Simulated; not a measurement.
Correlation energies from several functionals, in hartree. Species: K [Ar] 4s1; N [He] 2s2 2p3; N3+ [He] 2s2; B2+ [He] 2s1. All-electron calculation, non-relativistic Kohn-Sham, PBE, spin-polarised, spherical densities, point nucleus. Program: a radial shooting solver on a logarithmic mesh with Libxc functionals. Every spin shell is full or empty, so the densities are truly spherical. Functionals are evaluated on that one density, not self-consistently.

PW92: K -1.4889; N -0.42616; N3+ -0.29214; B2+ -0.18949
PZ: K -1.4864; N -0.42060; N3+ -0.29173; B2+ -0.18866
Wigner: K -0.94762; N -0.26713; N3+ -0.20357; B2+ -0.11104
P86: K -0.83390; N -0.19573; N3+ -0.11443; B2+ -0.057615
AM05: K -1.3537; N -0.37988; N3+ -0.25631; B2+ -0.16577
OP (B88): K -0.75287; N -0.19313; N3+ -0.12857; B2+ -0.072827
TPSS: K -0.73380; N -0.18346; N3+ -0.10062; B2+ -0.053629
r2SCAN: K -0.72931; N -0.18149; N3+ -0.10031; B2+ -0.053034
Tao-Mo: K -0.67548; N -0.15232; N3+ -0.077272; B2+ -0.038441

Run times: 4 timed runs behind this took 0.08 to 0.14 s of wall time each, on one thread (processor not recorded).
